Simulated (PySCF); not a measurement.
Method: PBE-D3(BJ)/def2-TZVP // r2SCAN-D4/def2-TZVP (PySCF). All species are isolated molecules in the gas phase. One relaxed conformer stands for a flexible species; it need not be the lowest. Excitations are Tamm–Dancoff values on a coarser integration grid. The basis has no diffuse functions, so Rydberg states are missing or too high.

Reference species (SMILES): `O[C@@H]([SiH3])C` (Si–C–O–H torsion 178°) (neutral, multiplicity 1).

```
Quantity                  Value
----------------------  -------
S1 oscillator strength    0.007
T1 excitation (TDA)     5.97 eV
```

Changed species: `O[SiH](C)C` (C–Si–O–H torsion 68°).

### Question
What does the change do to the S1 oscillator strength and T1 excitation (TDA)?

### Answer
the S1 oscillator strength stays essentially unchanged; the T1 excitation (TDA) goes up by 0.48 eV, to 6.45 eV.
